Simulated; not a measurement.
Values are calculated unless marked as measured or tabulated.
Cf3+, configuration [Rn] 5f7 7p2 (not the ground configuration). Code: a radial shooting solver on a logarithmic mesh with Libxc functionals. Model: scalar-relativistic Kohn-Sham, PBE, spin-polarised, spherical densities, point nucleus; open shells are filled with parallel spins first (spin-orbit coupling, left out, can overturn this in heavy ions).

Local quantities along the radius. ELF = 1/(1 + alpha^2) is the electron localisation function; alpha = (tau - tau_W)/tau_unif compares the Pauli kinetic energy density with that of the uniform gas (summed over spins). tau is taken from the large components.

| r (bohr) | ELF | alpha |
|---|---|---|
| 0.0006981 | 1.000 | 0.01635 |
| 0.0009613 | 1.000 | 0.01920 |
| 0.001313 | 0.999 | 0.02327 |
| 0.001809 | 0.999 | 0.02977 |
| 0.002471 | 0.998 | 0.04029 |
| 0.003376 | 0.997 | 0.05911 |
| 0.004649 | 0.991 | 0.09751 |
| 0.006351 | 0.968 | 0.1804 |
| 0.008746 | 0.870 | 0.3873 |
| 0.01195 | 0.583 | 0.8464 |
| 0.01632 | 0.344 | 1.382 |
| 0.02248 | 0.440 | 1.128 |
| 0.03071 | 0.694 | 0.6638 |
| 0.04229 | 0.720 | 0.6241 |
| 0.05777 | 0.438 | 1.132 |
| 0.07893 | 0.411 | 1.197 |
| 0.1087 | 0.692 | 0.6667 |
| 0.1485 | 0.509 | 0.9826 |
| 0.2045 | 0.377 | 1.286 |
| 0.2794 | 0.709 | 0.6409 |
| 0.3817 | 0.487 | 1.026 |
| 0.5256 | 0.394 | 1.239 |
| 0.7181 | 0.635 | 0.7579 |
| 0.9889 | 0.452 | 1.102 |
| 1.351 | 0.566 | 0.8759 |
| 1.846 | 0.436 | 1.136 |
| 2.542 | 0.077 | 3.455 |
| 3.472 | 0.616 | 0.7902 |
| 4.782 | 0.492 | 1.016 |
| 6.533 | 0.045 | 4.599 |
| 8.924 | 0.000 | 72.44 |

On this mesh the ELF has minima near r = 0.016, 0.068, 0.17, 0.45, 0.99, 2.5 bohr, which separate the shells, and maxima near 0.036 (0.75), 0.11 (0.69), 0.28 (0.71), 0.72 (0.64), 1.6 (0.59), 4.1 (0.66).

Run time: the calculation behind this took 0.39 s of wall time on one thread (processor not recorded).
